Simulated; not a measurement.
Values are calculated unless marked as measured or tabulated.
Task: Coherent X-ray form factor from a spherical all-electron density. Level of theory: scalar-relativistic Kohn-Sham, PBEsol, spin-unpolarised, spherical densities, finite nucleus; Fermi nuclear charge, rms radius of each element as measured or else 0.836 A^(1/3) + 0.57 fm (a radial shooting solver on a logarithmic mesh with Libxc functionals).

sin(theta)/lambda (1/angstrom)  f0 (electrons)
0.05                                    85.628
0.1                                     82.258
0.15                                    78.079
0.2                                     73.747
0.25                                    69.564
0.3                                     65.677
0.4                                     58.858
0.5                                     53.020
0.6                                     47.909
0.8                                     39.605
1                                       33.343
1.25                                    27.252
1.5                                     22.498
2                                       16.530

The species is in the configuration that NIST lists as its ground one. Which atom or ion scatters so?

Result: The radium ion Ra+, [Rn] 7s1. Extrapolating in s^2 from the first two rows gives f0(0) = 86.8, near the electron count 87; among species with that count, the fall with angle is slower the higher Z, and the table is that of Z = 88; from so few rows the species is fixed only to a neighbour or two.

Timing: the run behind this took 0.23 s of wall time on one thread (processor not recorded).
